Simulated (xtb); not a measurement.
xtb input (GFN2-xTB):

```bash
xtb mol.xyz --gfn 2 --sp --chrg -1 --uhf 1
```
mol.xyz:
```
4

Si    -1.17798562     0.01946742     0.00247763
C      0.51916963     0.72496342     0.00106363
C      0.49492219    -0.74172233    -0.00319655
C      1.73454129    -0.02866507    -0.00364822
```

End of the output:

```
         :::::::::::::::::::::::::::::::::::::::::::::::::::::
         ::                     SUMMARY                     ::
         :::::::::::::::::::::::::::::::::::::::::::::::::::::
         :: total energy              -7.954013250629 Eh    ::
         :: gradient norm              0.080474753945 Eh/a0 ::
         :: HOMO-LUMO gap              0.977443747693 eV    ::
         ::.................................................::
         :: SCC energy                -8.063205549118 Eh    ::
         :: -> isotropic ES            0.151528919623 Eh    ::
         :: -> anisotropic ES         -0.003753787674 Eh    ::
         :: -> anisotropic XC          0.003765088724 Eh    ::
         :: -> dispersion             -0.002930588448 Eh    ::
         :: repulsion energy           0.109192298489 Eh    ::
         :: add. restraining           0.000000000000 Eh    ::
         :: total charge              -1.000000000000 e     ::
         :::::::::::::::::::::::::::::::::::::::::::::::::::::

           -------------------------------------------------
          |                Property Printout                |
           -------------------------------------------------

    * Orbital Energies and Occupations

         #    Occupation            Energy/Eh            Energy/eV
      -------------------------------------------------------------
         1        2.0000           -0.3802094             -10.3460
         2        2.0000           -0.3012837              -8.1983
         3        2.0000           -0.2103760              -5.7246
         4        2.0000           -0.1435516              -3.9062
         5        2.0000           -0.1292937              -3.5183
         6        2.0000           -0.0920227              -2.5041
         7        2.0000           -0.0745593              -2.0289
         8        2.0000           -0.0489960              -1.3332
         9        1.0000            0.0110322               0.3002 (HOMO)
        10                          0.0469526               1.2776 (LUMO)
        11                          0.0571821               1.5560
Note: The following floating-point exceptions are signalling: IEEE_DENORMAL
normal termination of xtb
        12                          0.0912159               2.4821
        13                          0.1664035               4.5281
        14                          0.2408737               6.5545
        15                          0.2580000               7.0205
        16                          0.2633596               7.1664
        17                          0.3257299               8.8636
        18                          0.5730006              15.5921
        19                          0.6766604              18.4129
        20                          0.6822283              18.5644
        21                          0.9494420              25.8356
      -------------------------------------------------------------
                  HL-Gap            0.0359204 Eh            0.9774 eV
             Fermi-level            0.0050163 Eh            0.1365 eV

     #   Z          covCN         q      C6AA      α(0)
     1  14 Si       1.772    -0.139   212.070    30.949
     2   6 C        2.840    -0.238    34.399     9.612
     3   6 C        2.840    -0.238    34.399     9.612
     4   6 C        1.968    -0.386    43.542    10.656

 Mol. C6AA /au·bohr⁶  :       1061.215979
 Mol. C8AA /au·bohr⁸  :      48226.994919
 Mol. α(0) /au        :         60.828711

Wiberg/Mayer (AO) data.
largest (>0.10) Wiberg bond orders for each atom

 ---------------------------------------------------------------------------
     #   Z sym  total        # sym  WBO       # sym  WBO       # sym  WBO
 ---------------------------------------------------------------------------
     1  14 Si   2.164 --     3 C    0.875     2 C    0.875     4 C    0.415
     2   6 C    3.362 --     3 C    1.265     4 C    1.223     1 Si   0.875
     3   6 C    3.362 --     2 C    1.265     4 C    1.223     1 Si   0.875
     4   6 C    2.860 --     3 C    1.223     2 C    1.223     1 Si   0.415
 ---------------------------------------------------------------------------

Topologies differ in total number of bonds
Writing topology from bond orders to xtbtopo.mol

molecular dipole:
                 x           y           z       tot (Debye)
 q only:       -1.412       0.023       0.003
   full:       -1.091       0.018       0.002       2.772
molecular quadrupole (traceless):
                xx          xy          yy          xz          yz          zz
 q only:       -4.812       0.108       1.720       0.017      -0.004       3.092
  q+dip:       -8.616       0.188       2.742       0.030      -0.010       5.874
   full:      -10.616       0.220       2.702       0.039      -0.016       7.914

           -------------------------------------------------
          | TOTAL ENERGY               -7.954013250629 Eh   |
          | GRADIENT NORM               0.080474753945 Eh/α |
          | HOMO-LUMO GAP               0.977443747693 eV   |
           -------------------------------------------------

------------------------------------------------------------------------
------------------------------------------------------------------------
 total:
 SCF:
```
